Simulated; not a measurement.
The input (input.yaml):

```yaml
crystal:
  periodic: [false, false, false]
  atoms:
    - { symbol: Ge, position_ang: [-2.063248, 0.076685, -0.456397] }
    - { symbol: O, position_ang: [0.201882, -0.215788, 1.722551] }
    - { symbol: H, position_ang: [-1.744811, -1.418645, -0.386063] }
    - { symbol: H, position_ang: [-2.603872, 0.669268, 0.848741] }
    - { symbol: H, position_ang: [-2.969077, 0.419399, -1.651119] }
    - { symbol: H, position_ang: [1.485213, 0.173734, -0.998791] }
    - { symbol: F, position_ang: [-0.55296, 0.920158, -0.812845] }
    - { symbol: H, position_ang: [0.800712, -0.201908, 0.961031] }
    - { symbol: "N", position_ang: [2.377041, -0.244713, -0.737781] }
    - { symbol: H, position_ang: [0.077805, 0.725028, 1.894542] }
    - { symbol: H, position_ang: [2.776945, 0.291187, 0.028274] }
    - { symbol: H, position_ang: [2.21447, -1.194404, -0.412144] }
basis:
  gaussian: { orbitals: def2-SVP }
hamiltonian:
  xc: pbe0
  dispersion: d4
relax:
  f_tol: 0.03
  max_steps: 50
```

Run as:

```bash
$ dft run input.yaml --threads 2 --pin off --max-ram 3072MiB --backend cpu --events-out ev --progress --plain --runs-dir out
```

Hardware: 2 threads of Intel(R) Xeon(R) CPU @ 2.80GHz (Skylake/Cascade Lake), on a shared host.

Q: Roughly how long does this run take, and how much memory?

A: 46 s, with a peak of 0.29 GiB, for 16 ionic steps.
